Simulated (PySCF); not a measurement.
## Rn+: ionisation energy

Rn+ [Xe] 4f14 5d10 6s2 6p5 (2P) → Rn(2+) [Xe] 4f14 5d10 6s2 6p4 (3P), as a difference of total energies. Computed with PySCF 2.14 in aug-cc-pVDZ-PP with ECP60MDF (5s4p3d, 32 functions), with a scalar-relativistic core potential. Correlated levels: valence: 5s2 5p6 5d10 frozen. The calculations carry no spin-orbit coupling.

| method | ionisation energy (eV) |
| --- | --- |
| UHF | 18.879 |
| MN15 | 19.798 |
| TPSS | 19.846 |
| MP2 (valence) | 19.358 |
| SCS-MP2 (valence) | 19.341 |
| CCSD (valence) | 19.368 |
| CCSD(T) (valence) | 19.377 |

Question: How much does correlation contribute at CCSD(T) (valence)?

Answer: 19.377 − (18.879) = 0.498 eV, measured against UHF.

Spin-orbit coupling is strong in these open shells (close to jj coupling). The scalar numbers leave it out and a first-order estimate fails, so it can dominate the gap to the real levels.

Errors of the correlated levels include the incompleteness of this basis and the frozen core.

For comparison: 18.99 ± 0.06 eV (theoretical estimate listed by NIST; NIST Atomic Spectra Database, ionization energies).
